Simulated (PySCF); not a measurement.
Al2(mu-OMe)2(Cl)4 (C2H6Al2Cl4O2), SMILES C[O][Al]([Cl])[Cl].C[O][Al]([Cl])[Cl] (of the two monomers; the molecule is their bridged dimer), neutral, multiplicity 1.

Geometry optimised at r2SCAN-D4/def2-SVP. The isomer is the one that the SMILES or the coordinates give; other isomers of the formula were not compared. Other conformers were not sampled.

Level of theory: C-PCM-PBE0/def2-SVP (PySCF 2.14.0).

The values are the electrostatic part of the solvation free energy, E(continuum) − E(gas) at the gas-phase geometry, in a cavity of scaled van der Waals radii (PySCF's table); cavitation and dispersion terms are not included. A continuum can't describe solvent molecules that bind to the metal. In vacuum the orbital gap is 8.70 eV. The dipole moment in vacuum is 0.00 D.

Q: Estimate the values in water (ε = 78.36), cyclohexanone (ε = 15.62), toluene (ε = 2.37). (Estimate from the structure and the level; the computed values follow.)

A: 
```json
[
 {"solvent": "water", "ε": "78.36", "ΔG(elec) (kcal/mol)": "-9.4", "dipole (D)": "0.00", "gap (eV)": "9.01"},
 {"solvent": "cyclohexanone", "ε": "15.62", "ΔG(elec) (kcal/mol)": "-8.8", "dipole (D)": "0.00", "gap (eV)": "8.99"},
 {"solvent": "toluene", "ε": "2.37", "ΔG(elec) (kcal/mol)": "-5.3", "dipole (D)": "0.00", "gap (eV)": "8.88"}
]
```
